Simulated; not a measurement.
## Ligand exchange: NaBr + CH2F2O → NaOH + CHBrF2

Species: NaBr, singlet; CH2F2O `OC(F)F`, singlet; NaOH `[OH][Na]`, singlet; CHBrF2 (bromodifluoromethane) `FC(F)Br`, singlet. The partners trade Br for OH: Na–Br and C–OH bonds give way to Na–OH and C–Br.

Shapes, held fixed at every level: PBE0-D4/def2-TZVP. Flexible molecules stand in one conformer, not always the lowest. Programs: an electronic-structure code. The zero-point and thermal change to 298 K, harmonic and unscaled (PBE0-D4/def2-TZVP), is -8.0 kJ/mol.

Question: Estimate ΔH(298 K) of this reaction.

Answer: The highest level, CCSD(T)/def2-TZVPP, gives ΔH(298 K) = +213.3 kJ/mol; the levels span +197.1 to +295.4. The column of differences is taken from that level and isn't an error. No measured value is set beside it here. Relativity is left out for Br unless named. Correlated rows may include outer-core shells of Br, Na, which these sets cover unevenly. Core time is wall time times threads, on shared x86 and Arm servers, and rough.

| level | kind | ΔH(298 K) (kJ/mol) | less CCSD(T)/def2-TZVPP | core time (sum over the molecules) |
| --- | --- | --- | --- | --- |
| HF/def2-SVP | Hartree–Fock | +295.4 | +82.1 | – |
| HF/def2-TZVPP | Hartree–Fock | +266.5 | +53.2 | – |
| PBE-D4/def2-TZVPP | GGA | +197.1 | -16.2 | 11 s |
| PBE0-D4/def2-TZVPP | global hybrid | +218.5 | +5.2 | 12 s |
| r2SCAN0-D4/def2-TZVPP | global hybrid | +227.0 | +13.7 | 20 s |
| wB97X-V/def2-TZVPP | range-separated hybrid | +217.5 | +4.2 | 30 s |
| CCSD(T)/def2-TZVPP | coupled cluster or CI | +213.3 | 0.0 | 93 s |

Time and hardware: 28 timed runs behind this (inputs of 2 to 6 atoms) needed 0.31 to 39 s of wall time each (median 1.4 s), on 2 to 4 threads of AMD EPYC 7R13 or Arm Neoverse V1 (where recorded). For example: PBE-D4/def2-TZVPP single point (4 runs), 0.56 to 1.4 s each; PBE0-D4/def2-TZVP vibrational analysis (4 runs), 5.5 to 39 s each. The times give a sense of scale, and aren't a controlled comparison. Some hosts were shared with other jobs. The program was a development build.
